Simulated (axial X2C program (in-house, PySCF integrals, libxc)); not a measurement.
# What spin–orbit coupling does to FlH⁺

All values were computed with an in-house all-electron X2C program for linear molecules (integrals from PySCF). Spin-free means the one-electron spin-free X2C Hamiltonian; two-component (2c) means X2C with spin–orbit coupling and atomic mean-field two-electron Coulomb and Gaunt terms, so the difference of the two also holds small scalar two-electron terms. Basis: Fl dyall-cv3z [14s16p11d8f1g], H dyall-v3z [6s2p1d] (cores contracted in-house); Gaussian nuclei, density fitting, unrestricted open shells. Masses: Fl 289 u (mass number), H 1.008 u.

Spin-free state: M_S = 0, Λ = 0 (closed shell); fragments Fl+ + H.

```tsv
level	Re (Å)	ωe (cm⁻¹)	De (eV)	μ (D)
PBE0	1.918	1638.9	2.367	-1.13
HF	1.909	1688.4	1.377	-1.35
MP2	1.898	1691.5	2.220	n/a
CCSD	1.916	1624.8	2.397	n/a
CCSD(T)	1.919	1607.3	2.434	n/a
r2SCAN	1.926	1624.1	2.400	-1.18
```

Correlated methods: 14 electrons correlated (number of frozen shells: Fl 6 s, 5 p, 3 d, 2 f; H none), 182 virtual spin orbitals or spinors in MP2, 90 natural virtuals in coupled cluster.

Dipoles are positive if H is the positive end and refer to the centre of mass.

Two-component determinant lowest at the distance of the search:

Ω = 0 (closed shell); fragments Fl+ + H.

```tsv
level	Re (Å)	ωe (cm⁻¹)	De (eV)	μ (D)
PBE0	1.775	1624.7	1.242	1.16
HF	1.719	1830.7	0.131	1.44
MP2	1.762	1661.1	0.992	n/a
CCSD	1.777	1567.9	1.120	n/a
CCSD(T)	1.794	1488.1	1.188	n/a
r2SCAN	1.801	1562.0	1.374	0.99
```

Question: From the two tables, how do the constants change at the CCSD(T) level (2c against spin-free)?

Answer: At the CCSD(T) level Re goes down by 0.125 Å and ωe falls by 119.2 cm⁻¹; De changes by -1.246 eV.

Occupations by symmetry block were frozen at the best pattern of an incomplete PBE0 search. The closed shell is kept restricted, so the energy runs too high when the bond is stretched far. De is counted from the lowest determinant-based energies of the atoms at the same level, without counterpoise correction. Coupled cluster ran in a truncated set of natural virtual spinors; the MP2 energy of the rest was added. (T) has no such correction and the atoms are truncated less, which lowers De at CCSD(T) by a hundredth of an eV or more. The functionals have no current-density term, which raises determinants with orbital currents, atoms included.

Time and hardware: 10 timed runs behind this (inputs of 2 atoms) took 3.4 to 70 s of wall time each (median 7.8 s), on one thread of Arm Neoverse N1. The hosts were shared with other jobs.
